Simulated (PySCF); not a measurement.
Geometries of 2 isomers of C3H9BO, from PBE0-D3(BJ)/def2-SVP geometry optimisation, gas phase (PySCF 2.14.0). One conformer each, no zero-point energy, no frequencies.

Question: Which is lower in electronic energy at this level?
A.
```xyz
14
angstrom
B      2.527   -0.237   -0.015
C      1.186    0.485    0.300
C     -0.099   -0.193   -0.114
O     -1.188    0.598    0.263
C     -2.419    0.042   -0.074
H      2.568   -1.315   -0.569
H      3.572    0.285    0.302
H      1.238    1.502   -0.137
H      1.171    0.690    1.390
H     -0.169   -1.199    0.353
H     -0.105   -0.363   -1.212
H     -3.208    0.730    0.261
H     -2.524   -0.106   -1.168
H     -2.581   -0.940    0.414
```
B.
```xyz
14
angstrom
B     -0.502   -1.041   -1.744
O     -0.454   -0.968   -0.163
C     -0.006   -0.020    0.490
C     -0.030   -0.111    1.975
C      0.545    1.179   -0.180
H      0.992    0.007    2.370
H     -0.623    0.722    2.385
H     -0.453   -1.070    2.297
H     -0.224    1.579   -0.864
H      1.361    0.856   -0.849
H      0.890    1.944    0.525
H      0.666   -0.926   -2.110
H     -1.180   -0.076   -2.092
H     -1.000   -2.120   -1.997
```

Answer: B. That is B(OCMe2)H3, `[H]B([H])([H])<-O=C(C)C`, 17.2 kcal/mol below the other.

| SMILES | atoms numbered as above | E (Eh) | relative (kcal/mol) | relative (kJ/mol) | dipole (D) |
| --- | --- | --- | --- | --- | --- |
| [H]B([H])([H])<-O=C(C)C | – | -219.37055 | 0.0 | 0.0 | 6.42 |
| BCCOC | [BH2:1][CH2:2][CH2:3][O:4][CH3:5] | -219.34310 | 17.2 | 72.1 | 0.91 |

Of two timed runs behind this (PBE0-D3(BJ)/def2-SVP geometry optimisation; inputs of 14 atoms), the shorter needed 23 s of wall time and the longer 86 s, on one thread of AMD EPYC or Arm Neoverse V2. The hosts were shared, so the times are rough.
